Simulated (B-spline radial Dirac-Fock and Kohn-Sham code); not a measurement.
The computed values come from a radial atomic solver: Dirac-Fock energy differences between relaxed states, corrected for Breit and QED terms. Free atoms and ions in their tabulated ground configurations, energies from the vacuum level.

Task: Order these levels by binding energy, lowest first.
A. Cf 5d3/2
B. Hs⁴⁺ 6p3/2
C. La⁵⁺ 5p
D. U⁺ 5d3/2
E. Ra⁺ 5d5/2
F. Bk²⁺ 6s

Result: C (75.33 eV), F (76.79 eV), E (80.73 eV), B (90.98 eV), D (120.4 eV), A (145.5 eV).
